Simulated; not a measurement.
Starting geometry of a relaxation: C3H12Si2 (intended: SMILES CC[Si@H](C)[SiH3]), positions of C2 and Si3 exchanged.

```xyz
17

C     -1.2218     1.9139    -0.3434
C      0.2413    -0.4837    -0.4630
Si    -1.3074     0.4433     0.0439
C      0.0104    -2.3026    -0.1160
Si     1.9991     0.2605     0.6975
H     -0.3749     2.4051     0.1807
H     -2.1617     2.4280    -0.0520
H     -1.0870     2.0178    -1.4412
H     -1.4390     0.3524     1.1427
H     -2.1807    -0.0208    -0.4606
H      0.4823    -0.2914    -1.9005
H     -0.1721    -2.4516     0.9681
H      0.9241    -2.8549    -0.4170
H     -0.8581    -2.6812    -0.6930
H      2.2143     1.6846     0.4020
H      1.7377     0.0888     2.1341
H      3.1935    -0.5082     0.3179
```
Charge 0, spin multiplicity 1.

Calculation: PBE/def2-TZVP, restricted as run.

After 10 energy evaluations the energy has fallen by 219.1 kcal/mol and it rearranges, SMILES C[SiH2][C@H](C)[SiH3]. Against the start: Newly counted as bonds: C2–C4 (1.87 → 1.55 Å), C2–H11 (1.47 → 1.11 Å). The end point (C1): minimum.

Final geometry:
Distances (Å): C1–Si3 1.883, C1–H6 1.099, C1–H7 1.100, C1–H8 1.100, C2–Si3 1.896, C2–C4 1.545, C2–Si5 1.889, C2–H11 1.106, Si3–H9 1.501, Si3–H10 1.502, C4–H12 1.101, C4–H13 1.101, C4–H14 1.101, Si5–H15 1.498, Si5–H16 1.498, Si5–H17 1.499; angles (°): Si3–C1–H6 111.6, Si3–C1–H7 110.3, Si3–C1–H8 111.0, H6–C1–H7 108.0, H6–C1–H8 108.0, H7–C1–H8 107.8, Si3–C2–C4 111.2, Si3–C2–Si5 112.8, Si3–C2–H11 106.1, C4–C2–Si5 111.0, C4–C2–H11 109.5, Si5–C2–H11 106.1, C1–Si3–C2 113.3, C1–Si3–H9 109.9, C1–Si3–H10 109.5, C2–Si3–H9 108.7, C2–Si3–H10 108.1, H9–Si3–H10 107.2, C2–C4–H12 111.3, C2–C4–H13 111.8, C2–C4–H14 111.5, H12–C4–H13 107.2, H12–C4–H14 107.2, H13–C4–H14 107.5, C2–Si5–H15 111.6, C2–Si5–H16 110.3, C2–Si5–H17 110.3, H15–Si5–H16 108.3, H15–Si5–H17 108.1, H16–Si5–H17 108.0.

Another start of this set ends 3.29 kcal/mol lower at this level (the intended structure, SMILES CC[Si@H](C)[SiH3]; C1). Bonds are judged by distance (1.2 times the sum of covalent radii, 1.32 for bridging hydrogen, 1.5 where pieces are held stiffly; atoms across a flat four-ring of two O, N, S or halogen bridges, and doubly bridged s-block atoms, are not joined).
